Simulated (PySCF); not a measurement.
A series of related molecules.

All values: PBE0/pcSseg-1 (PySCF) at GFN2-xTB geometries, gas phase, one conformer each.

**Question.** Rank by HOMO energy, lowest first.
A. `C=C(C)[C@@H]1CCO[Si@H]1F`
B. `C#C[C@@H]1CCO[Si@H]1F`
C. `O=C(O)[C@@H]1CCO[Si@H]1F`

**Answer.** C (-8.23 eV), B (-7.65 eV), A (-7.13 eV).

**Question.** Rank by dipole moment, highest first.
A. `[CH:1]#[C:2][C@@H:3]1[CH2:4][CH2:5][O:6][Si@H:7]1[F:8]` with C2–C3–C4–C5 -88°, C3–C4–C5–O6 -39°, C4–C5–O6–Si7 28°, C5–O6–Si7–F8 -123°
B. `[O:1]=[C:2]([OH:3])[C@@H:4]1[CH2:5][CH2:6][O:7][Si@H:8]1[F:9]` with O1–C2–O3–H 0°, O1–C2–C4–C5 16°, C2–C4–C5–C6 -87°, C4–C5–C6–O7 -38°, C5–C6–O7–Si8 29°, C6–O7–Si8–F9 -123°
C. `[CH3:1][C:2]#[C:3][C@@H:4]1[CH2:5][CH2:6][O:7][Si@H:8]1[F:9]` with C3–C4–C5–C6 -87°, C4–C5–C6–O7 -40°, C5–C6–O7–Si8 28°, C6–O7–Si8–F9 -124°
D. `[CH2:1]=[CH:2][C@@H:3]1[CH2:4][CH2:5][O:6][Si@H:7]1[F:8]` with C1–C2–C3–C4 -132°, C2–C3–C4–C5 -159°, C3–C4–C5–O6 37°, C4–C5–O6–Si7 -19°, C5–O6–Si7–F8 -118°

**Answer.** C (2.86 D), D (2.50 D), A (2.10 D), B (1.68 D).

All values together:

```csv
SMILES,formula,μ (D),HOMO (eV),LUMO (eV),lowest IAO charge (e),highest IAO charge (e),lowest Hirshfeld charge (e),highest Hirshfeld charge (e)
O=C(O)[C@@H]1CCO[Si@H]1F,C4H7FO3Si,1.68,-8.23,-0.06,-0.650 (O),+1.405 (Si),-0.265 (O),+0.497 (Si)
C=C[C@@H]1CCO[Si@H]1F,C5H9FOSi,2.50,-7.23,0.21,-0.653 (O),+1.389 (Si),-0.238 (O),+0.490 (Si)
CC(C)[C@@H]1CCO[Si@@H]1F,C6H13FOSi,2.78,-8.18,1.00,-0.650 (O),+1.364 (Si),-0.239 (O),+0.477 (Si)
C=C(C)[C@@H]1CCO[Si@H]1F,C6H11FOSi,2.24,-7.13,0.44,-0.651 (O),+1.379 (Si),-0.237 (O),+0.483 (Si)
COC[C@@H]1CCO[Si@H]1F,C5H11FO2Si,2.90,-7.57,1.03,-0.655 (O),+1.379 (Si),-0.239 (O),+0.486 (Si)
C#C[C@@H]1CCO[Si@H]1F,C5H7FOSi,2.10,-7.65,0.66,-0.649 (O),+1.404 (Si),-0.236 (O),+0.500 (Si)
CC#C[C@@H]1CCO[Si@H]1F,C6H9FOSi,2.86,-7.15,0.85,-0.650 (O),+1.400 (Si),-0.237 (O),+0.494 (Si)
C=CC[C@@H]1CCO[Si@H]1F,C6H11FOSi,2.80,-7.64,0.26,-0.652 (O),+1.368 (Si),-0.238 (O),+0.479 (Si)
```

Conformers: `[O:1]=[C:2]([OH:3])[C@@H:4]1[CH2:5][CH2:6][O:7][Si@H:8]1[F:9]` with O1–C2–O3–H 0°, O1–C2–C4–C5 16°, C2–C4–C5–C6 -87°, C4–C5–C6–O7 -38°, C5–C6–O7–Si8 29°, C6–O7–Si8–F9 -123°; `[CH2:1]=[CH:2][C@@H:3]1[CH2:4][CH2:5][O:6][Si@H:7]1[F:8]` with C1–C2–C3–C4 -132°, C2–C3–C4–C5 -159°, C3–C4–C5–O6 37°, C4–C5–O6–Si7 -19°, C5–O6–Si7–F8 -118°; `[CH3:1][CH:2]([CH3:3])[C@@H:4]1[CH2:5][CH2:6][O:7][Si@@H:8]1[F:9]` with C1–C2–C4–C5 178°, C2–C4–C5–C6 -157°, C4–C5–C6–O7 39°, C5–C6–O7–Si8 -27°, C6–O7–Si8–F9 124°; `[CH2:1]=[C:2]([CH3:3])[C@@H:4]1[CH2:5][CH2:6][O:7][Si@H:8]1[F:9]` with C1–C2–C4–C5 3°, C2–C4–C5–C6 -164°, C4–C5–C6–O7 38°, C5–C6–O7–Si8 -19°, C6–O7–Si8–F9 -121°; `[CH3:1][O:2][CH2:3][C@@H:4]1[CH2:5][CH2:6][O:7][Si@H:8]1[F:9]` with C1–O2–C3–C4 180°, O2–C3–C4–C5 -64°, C3–C4–C5–C6 -159°, C4–C5–C6–O7 36°, C5–C6–O7–Si8 -19°, C6–O7–Si8–F9 -119°; `[CH:1]#[C:2][C@@H:3]1[CH2:4][CH2:5][O:6][Si@H:7]1[F:8]` with C2–C3–C4–C5 -88°, C3–C4–C5–O6 -39°, C4–C5–O6–Si7 28°, C5–O6–Si7–F8 -123°; `[CH3:1][C:2]#[C:3][C@@H:4]1[CH2:5][CH2:6][O:7][Si@H:8]1[F:9]` with C3–C4–C5–C6 -87°, C4–C5–C6–O7 -40°, C5–C6–O7–Si8 28°, C6–O7–Si8–F9 -124°; `[CH2:1]=[CH:2][CH2:3][C@@H:4]1[CH2:5][CH2:6][O:7][Si@H:8]1[F:9]` with C1–C2–C3–C4 122°, C2–C3–C4–C5 -179°, C3–C4–C5–C6 -160°, C4–C5–C6–O7 36°, C5–C6–O7–Si8 -20°, C6–O7–Si8–F9 -119°.

Timing: 8 timed runs behind this (PBE0/pcSseg-1 NMR shielding; inputs of 15 to 22 atoms) took 51 s to 2.1 min of wall time each (median 74 s), on one thread of various Arm Neoverse and Intel Xeon processors. The hosts were shared with other jobs.
